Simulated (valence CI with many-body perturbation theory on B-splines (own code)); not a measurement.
**From CI to CI+MBPT in Ts LXIX**

Calculated by configuration interaction combined with many-body perturbation theory (CI+MBPT): three valence electrons over a frozen Dirac-Fock core [Kr] 4d10, radial functions for each j: 8 s, 8 p, 9 d, 9 f, 6 g, 3 h, 2 i, with the one-electron correlation potential Σ1, the two-electron term Σ2, the three-electron term Σ3, Breit, model QED; selected CI, second order for the rest, scaled by the run's own slope (own B-spline code, finite nucleus).

No measured spectrum was set against this ion. As an estimate, large intervals hold to a few tenths of a per cent, small ones and those within an open d or f shell to about a per cent. Core correlation moves these levels by up to 14000 cm⁻¹, and in measured spectra 5 to 20 % of such shifts remained as error; rates that hang on mixing are uncertain with them. Only levels of the ground parity were solved; by the run's estimate the other parity begins above the list, which can be wrong where configurations are misplaced. The start configuration was taken from a lighter ion of the sequence.

Each rung adds one term. CI alone is the Dirac-Coulomb CI over the frozen core; QED comes last and gives the full result, which names the levels. Energies are above (4f5/2^3) J=9/2 on the same rung, in cm⁻¹.

Levels are named by their leading jj configuration (3d3/2^4 stands for four electrons in 3d with j = 3/2), which in mixed levels can hold well under half, so a name can repeat and another be missing. Letters in brackets count levels of one name in rising energy.

```
                     Level  CI alone
           (4f5/2^3) J=3/2     87340
           (4f5/2^3) J=5/2    146672
(4f5/2^2 4f7/2) J=11/2 [a]    442504
 (4f5/2^2 4f7/2) J=9/2 [a]    485659
    (4f5/2^2 4f7/2) J=13/2    527710
 (4f5/2^2 4f7/2) J=5/2 [a]    519979
 (4f5/2^2 4f7/2) J=7/2 [a]    525558
 (4f5/2^2 4f7/2) J=3/2 [a]    521597
    (4f5/2^2 4f7/2) J=15/2    571711
 (4f5/2^2 4f7/2) J=7/2 [b]    568779
 (4f5/2^2 4f7/2) J=5/2 [b]    589279
     (4f5/2^2 4f7/2) J=1/2    591148
 (4f5/2^2 4f7/2) J=3/2 [b]    591117
(4f5/2^2 4f7/2) J=11/2 [b]    601232
 (4f5/2^2 4f7/2) J=9/2 [b]    641615
 (4f5/2^2 4f7/2) J=7/2 [c]    780680
```

(1) What do these energies become with core correlation, Breit and QED?

(2) How does the ionisation energy move along the ladder, and which term matters most?

Answers

(1) (4f5/2^3) J=3/2 89061 (+1721); (4f5/2^3) J=5/2 148124 (+1452); (4f5/2^2 4f7/2) J=11/2 [a] 437048 (-5456); (4f5/2^2 4f7/2) J=9/2 [a] 480064 (-5596); (4f5/2^2 4f7/2) J=13/2 514620 (-13090); (4f5/2^2 4f7/2) J=5/2 [a] 517028 (-2951); (4f5/2^2 4f7/2) J=7/2 [a] 520155 (-5403); (4f5/2^2 4f7/2) J=3/2 [a] 520704 (-894); (4f5/2^2 4f7/2) J=15/2 552902 (-18809); (4f5/2^2 4f7/2) J=7/2 [b] 564605 (-4174); (4f5/2^2 4f7/2) J=5/2 [b] 585454 (-3825); (4f5/2^2 4f7/2) J=1/2 586144 (-5004); (4f5/2^2 4f7/2) J=3/2 [b] 586805 (-4312); (4f5/2^2 4f7/2) J=11/2 [b] 588283 (-12950); (4f5/2^2 4f7/2) J=9/2 [b] 628442 (-13173); (4f5/2^2 4f7/2) J=7/2 [c] 770119 (-10561).

(2) CI alone 4777.6, + Σ1 4781.8, + Σ2 4789.8, + Σ3 4789.9, + Breit 4786.9, + QED 4787.4 eV. The largest step is Σ2, 8.1 eV.

Timing: the calculation behind this took 1.8 min of wall time on one thread of Intel Xeon at 2.3 GHz. The host was shared with other jobs, which can slow a run.
